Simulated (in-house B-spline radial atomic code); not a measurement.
Whole-atom quantities along the 39-electron series, configuration [Kr] 4d3. Breit and QED terms are first order and not part of the total energy; the density at the nucleus is averaged over the nuclear charge. Computed with a radial B-spline atomic code at the basis-set limit: Dirac-Hartree-Fock, average of the configuration, finite nuclei.

```csv
ion,Z,E/Z² (Eh),Σ<r²> (bohr²),n(0)/Z³ (bohr⁻³),Lamb diamagnetic shielding (ppm),repulsion over attraction,Breit energy (eV),self-energy (eV),vacuum polarisation (eV),Dirac less non-relativistic energy (Eh)
Fm61+,100,-3.1829,1.2669,10.457,13999.2,0.066686,1302.28,1339.42,-361,-3562.73
Md62+,101,-3.1981,1.2317,11.038,14258.7,0.065764,1350.68,1402.84,-384.81,-3742.02
No63+,102,-3.2136,1.1978,11.659,14524.5,0.064849,1400.62,1469.27,-410.28,-3929.38
Lr64+,103,?,?,?,?,?,?,?,?,?
Rf65+,104,?,?,?,?,?,?,?,?,?
Db66+,105,-3.2614,1.1031,13.721,15362.8,0.062148,1560.25,1688.99,-497.59,-4543.01
Sg67+,106,-3.2779,1.0737,14.53,15657.8,0.061258,1616.99,1770.03,-531.03,-4766.46
```

(1) Fill in the row of Lr64+.

(2) Fill in the row of Rf65+.

(3) With what power of Z does the column «vacuum polarisation (eV)» change over this range?

Answers

(1) E/Z² (Eh): -3.2293; Σ<r²> (bohr²): 1.1651; n(0)/Z³ (bohr⁻³): 12.26; Lamb diamagnetic shielding (ppm): 14796.2; repulsion over attraction: 0.063945; Breit energy (eV): 1452.1; self-energy (eV): 1538.9; vacuum polarisation (eV): -437.24; Dirac less non-relativistic energy (Eh): -4124.66.

(2) E/Z² (Eh): -3.2452; Σ<r²> (bohr²): 1.1335; n(0)/Z³ (bohr⁻³): 12.966; Lamb diamagnetic shielding (ppm): 15075.8; repulsion over attraction: 0.063043; Breit energy (eV): 1505.31; self-energy (eV): 1612.05; vacuum polarisation (eV): -466.38; Dirac less non-relativistic energy (Eh): -4329.23.

(3) A fit of the logarithm of its size against log Z from Z = 100 to 106 has slope 6.62.

Timing: 14 timed runs behind this took 0.06 to 1.1 s of wall time each (median 0.31 s), on one thread (processor not recorded).
